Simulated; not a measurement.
**Cost against result**

Saddle point of CH6N2Si, singlet (CH₆N₂Si ([NH][C]([NH2])[SiH3]) → CH₆N₂Si ([NH][C]([NH2])[SiH3]); bonds formed: H1–N5; bonds broken: H1–N2), PBE0-D4/def2-TZVP structure:

```
10
angstrom
H -1.3343 -1.4269 0.8347
N -0.0122 -1.5350 0.5903
C -0.3070 -0.3173 0.1688
Si 0.8923 0.9547 -0.5472
N -1.5998 -0.1830 0.3988
H 0.7888 -2.0456 0.2452
H 0.1511 1.9483 -1.3618
H 1.5781 1.6386 0.5771
H 1.8923 0.2481 -1.3854
H -2.0495 0.7184 0.4796
```

Barriers are electronic and count from the start structure reached by relaxing down the imaginary mode.

Computed with an electronic-structure code (basis: as named in each row); correlated methods freeze the cores. B3LYP uses VWN-RPA correlation. Extrapolation: Hartree–Fock as exp(−7.88 √X), correlation as X^−2.97.

Times are rough, for one single point on 4 threads of a shared host (Arm Neoverse V1).

The estimate by CCSD(T) at an estimated basis limit (MP2 extrapolated from triple and quadruple zeta, plus CCSD(T) − MP2 in triple zeta) is 44.64 kcal/mol.

```csv
method,basis,time (s),barrier (kcal/mol),method less estimate
HF,STO-3G,under 1,64.72,20.09
PBE-D4,STO-3G,under 1,30.89,-13.75
SPW92,def2-SVP,under 1,32.45,-12.19
B3LYP-D4,6-31G,under 1,44.26,-0.38
PBE-D4,def2-SVP,under 1,36.58,-8.06
PBE0-D4,def2-SVP,under 1,41.36,-3.27
SPW92,def2-TZVPP,under 1,35.00,-9.64
PBE-D4,def2-TZVPP,1,39.04,-5.60
BLYP-D4,def2-TZVPP,1,41.65,-2.99
B3LYP-D4,def2-TZVPP,2,44.81,0.18
BHLYP-D4,def2-TZVPP,2,49.95,5.31
PBE0-D4,def2-TZVPP,2,43.30,-1.34
CCSD(T),def2-SVP,2,44.60,-0.04
CAM-B3LYP-D4,def2-TZVPP,2,45.57,0.93
wB97M-V,def2-SVP,3,42.63,-2.00
r2SCAN-D4,def2-TZVPP,3,42.22,-2.42
r2SCAN0-D4,def2-TZVPP,3,45.18,0.54
B2PLYP,def2-TZVPP,4,44.35,-0.29
PBE-QIDH,def2-TZVPP,4,44.84,0.20
RPA on PBE,def2-TZVPP,4,44.05,-0.59
wB97X-V,def2-TZVPP,6,45.85,1.21
B97M-V,def2-TZVPP,6,45.51,0.87
wB97M-V,def2-TZVPP,6,45.11,0.47
MP2,def2-QZVPP,14,42.74,-1.90
CCSD(T),def2-TZVPP,59,45.16,0.52
```

All methods are single points on the PBE0-D4 structures.

No T1 diagnostic of these runs exceeds 0.019.

Labels in which every atom is bracketed show which atoms are joined, not bond orders.
